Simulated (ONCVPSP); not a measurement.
# What one change does to a pseudopotential (Am (Z = 95), ONCV)

ONCVPSP 4.0.1 input, shortened (lines: element, Z, core and valence counts, functional; n l f; lmax; l rc ep ncon nbas qcut; lloc lpopt rc5 dvloc0; l nproj debl; icmod fcfact rcfact), LDA (Perdew-Wang 92), scalar-relativistic:

```
  Am 95.00   13    5  -001012      upf
    1    0    2.00
    2    0    2.00
    2    1    6.00
    3    0    2.00
    3    1    6.00
    3    2   10.00
    4    0    2.00
    4    1    6.00
    4    2   10.00
    4    3   14.00
    5    0    2.00
    5    1    6.00
    5    2   10.00
    5    3    6.50
    6    0    2.00
    6    1    6.00
    6    2    0.50
    7    0    2.00
    3
    0    2.45    0.00    3    6    5.50
    1    2.90    0.00    4    8    5.10
    2    2.75    0.00    5    9    3.20
    3    1.75    0.00    4    9   11.20
    4    1    1.15    6.00
    0    2    0.50
    1    1    3.90
    2    2    1.30
    3    2    1.50
    0    0.00    0.00
```

All-electron outer shells of the reference configuration (LDA (PZ), scalar-relativistic, ld1.x):

```csv
shell,level (eV),outermost node (bohr),outermost maximum (bohr)
5d,-113.38,0.41,0.75
6s,-52.66,0.73,1.26
6p,-24.27,0.83,1.52
7s,-4.38,1.65,3.31
5f,-4.38,0.41,0.95
6d,-1.82,1.00,2.36
```

Change: d: rc 3.54.

Cutoffs: the cutoffs (Ha) at which the residual kinetic energy of the hardest occupied pseudo-wave falls to 1 and 0.1 mHa per electron; they do not see the model core or the augmentation charge, which bear on the density cutoff. Errors are all-electron minus pseudo energies relative to the spin-unpolarised reference configuration.

Predict the effect on cutoff, ghosts and configuration errors.

The potential gets neither clearly harder nor softer (44 Ha and 50 Ha → 44 Ha and 50 Ha); a bound ghost appears in d, which as a rule spoils a file; of the 3 tests that both files solve, the error grows in 1 and shrinks in 2 by more than 15 % and 0.3 meV (median size 2.0 → 0.8 meV).

| quantity | base | changed |
| --- | --- | --- |
| cutoff, loose | 44 Ha | 44 Ha |
| cutoff, tight | 50 Ha | 50 Ha |
| loose cutoff by channel | s 9.6 Ha, p 5.7 Ha, d 5.1 Ha, f 44 Ha | s 9.6 Ha, p 5.7 Ha, d 4.5 Ha, f 44 Ha |
| bound ghosts | none | d |
| GHOST(+) flags under 300 eV | s at 2.9 eV | s at 2.9 eV |
| tests with a reliable result | 3 of 4 | 3 of 4 |
| error for 5f7 6s2 6p6 6d0 7s2, meV [ΔE -0.99 eV] | +1.5 | -2.2 |
| error for 5f7 6s2 6p6 6d0 7s1, meV [ΔE 5.65 eV] | +2.8 | -0.7 |
| error for 5f7 6s2 6p6 6d0 7s0, meV [ΔE 17.78 eV] | +2.0 | -0.8 |
| s: phases at 2.48 bohr within 0.05 rad from the reference energy up to (Ha; the scan ends near 5) | 0.1 | 0.1 |
| p: phases at 2.94 bohr within 0.05 rad from the reference energy up to (Ha; the scan ends near 5) | -0.3 | -0.3 |
| f: phases at 1.78 bohr within 0.05 rad from the reference energy up to (Ha; the scan ends near 5) | to the end of the scan | to the end of the scan |

 A true bound ghost makes a file unfit for plane-wave use even where its test errors are small: the radial tests pick states by their node count and pass the ghost by.

The phases are scanned on a grid, which can step over a narrow ghost, so a range of agreement may be shorter than given.

Run times: of two timed runs behind this, the shorter needed 8.8 s of wall time and the longer 9.5 s, on one thread (processor not recorded).
